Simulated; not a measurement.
C₁₂H₆Cu₂F₁₂N₂O₈⁺, that is Cu2(O2CCF3)4(NCMe)2 with one electron fewer. Charge 1, multiplicity 4. Geometry PBE-D4/def2-SVP, that of the neutral triplet; atoms count from 1.

```xyz
42

Cu    1.223   -0.290    0.635
N     3.367   -0.017    0.904
C     3.966    0.972    0.727
C     4.615    2.245    0.478
Cu   -1.385   -0.114    0.208
N    -3.439   -0.159   -0.518
C    -3.792   -0.525   -1.571
C    -4.127   -1.000   -2.900
O     1.373   -0.687   -1.339
C     0.324   -0.978   -1.974
C     0.558   -1.423   -3.447
F    -0.606   -1.695   -4.074
F     1.182   -0.444   -4.128
F     1.323   -2.528   -3.482
O    -0.875   -0.953   -1.586
O     1.161    1.701    0.174
C     0.149    2.207   -0.381
C     0.305    3.673   -0.880
F    -0.518    4.484   -0.191
F    -0.005    3.753   -2.187
F     1.568    4.121   -0.720
O    -0.985    1.698   -0.588
O     0.842   -2.224    0.996
C    -0.350   -2.603    1.155
C    -0.544   -4.100    1.536
F     0.587   -4.643    2.003
F    -1.503   -4.230    2.469
F    -0.925   -4.782    0.433
O    -1.422   -1.953    1.013
O     0.724    0.169    2.524
C    -0.431    0.604    2.788
C    -0.623    1.068    4.262
F    -1.787    1.707    4.433
F     0.378    1.896    4.620
F    -0.598   -0.009    5.073
O    -1.441    0.695    2.039
H     5.396    2.143   -0.301
H     3.839    2.956    0.127
H     5.077    2.638    1.405
H    -4.784   -1.890   -2.846
H    -4.636   -0.208   -3.484
H    -3.179   -1.277   -3.407
```

Single mean-field runs in def2-SVP are fitted with def2-universal-jkfit. At PBE0-D4/def2-SVP a doublet of charge 1 lies 0.60 eV below the quartet at the same geometry.

(1) Estimate the Mulliken populations of the heavy atoms from the PBE0/def2-SVP orbitals of the program.

(2) Where does the spin sit?

(3) And the Mayer bond orders between heavy atoms (over 0.3)?

Results:

(1) 
```tsv
atom	charge (e)	spin (α − β)	d electrons
Cu1	0.61	0.73	9.21
N2	-0.11	0.05	–
C3	-0.02	0.02	–
C4	-0.02	0.00	–
Cu5	0.61	0.73	9.21
N6	-0.11	0.06	–
C7	-0.02	0.02	–
C8	-0.02	0.00	–
O9	-0.31	0.13	–
C10	0.27	-0.02	–
C11	0.62	0.02	–
F12	-0.17	0.00	–
F13	-0.16	0.00	–
F14	-0.15	0.00	–
O15	-0.31	0.16	–
O16	-0.31	0.16	–
C17	0.27	-0.02	–
C18	0.62	0.02	–
F19	-0.16	0.00	–
F20	-0.16	0.00	–
F21	-0.17	0.00	–
O22	-0.31	0.14	–
O23	-0.29	0.17	–
C24	0.27	-0.03	–
C25	0.62	0.02	–
F26	-0.15	0.01	–
F27	-0.15	0.00	–
F28	-0.17	0.00	–
O29	-0.29	0.19	–
O30	-0.29	0.19	–
C31	0.27	-0.03	–
C32	0.62	0.02	–
F33	-0.15	0.01	–
F34	-0.16	0.00	–
F35	-0.16	0.00	–
O36	-0.29	0.17	–
```
Mulliken values depend strongly on the basis.

(2) Summed by element: Cu 1.47, N 0.11, C 0.05, O 1.32, F 0.05, H 0.01, of 3 unpaired in all. Largest on single atoms: Cu5 0.73, Cu1 0.73, O29 0.19.

(3) Cu1–N2 0.37 (2.18 Å); Cu1–Cu5 0.32 (2.65 Å); Cu1–O9 0.50 (2.02 Å); Cu1–O16 0.47 (2.04 Å); Cu1–O23 0.51 (2.00 Å); Cu1–O30 0.53 (2.01 Å); Cu5–N6 0.38 (2.18 Å); Cu5–O15 0.47 (2.04 Å); Cu5–O22 0.50 (2.02 Å); Cu5–O29 0.53 (2.01 Å); Cu5–O36 0.51 (2.00 Å); N2–C3 2.70 (1.17 Å); C3–C4 1.12 (1.45 Å); N6–C7 2.70 (1.17 Å); C7–C8 1.12 (1.45 Å); O9–C10 1.55 (1.26 Å); C10–C11 0.87 (1.56 Å); C10–O15 1.53 (1.26 Å); C11–F12 1.11 (1.35 Å); C11–F13 1.13 (1.35 Å); C11–F14 1.14 (1.34 Å); O16–C17 1.53 (1.26 Å); C17–C18 0.87 (1.56 Å); C17–O22 1.55 (1.26 Å); C18–F19 1.14 (1.34 Å); C18–F20 1.13 (1.35 Å); C18–F21 1.11 (1.35 Å); O23–C24 1.54 (1.26 Å); C24–C25 0.87 (1.56 Å); C24–O29 1.51 (1.26 Å); C25–F26 1.16 (1.34 Å); C25–F27 1.14 (1.34 Å); C25–F28 1.11 (1.35 Å); O30–C31 1.51 (1.26 Å); C31–C32 0.87 (1.56 Å); C31–O36 1.54 (1.26 Å); C32–F33 1.16 (1.34 Å); C32–F34 1.13 (1.35 Å); C32–F35 1.12 (1.35 Å).
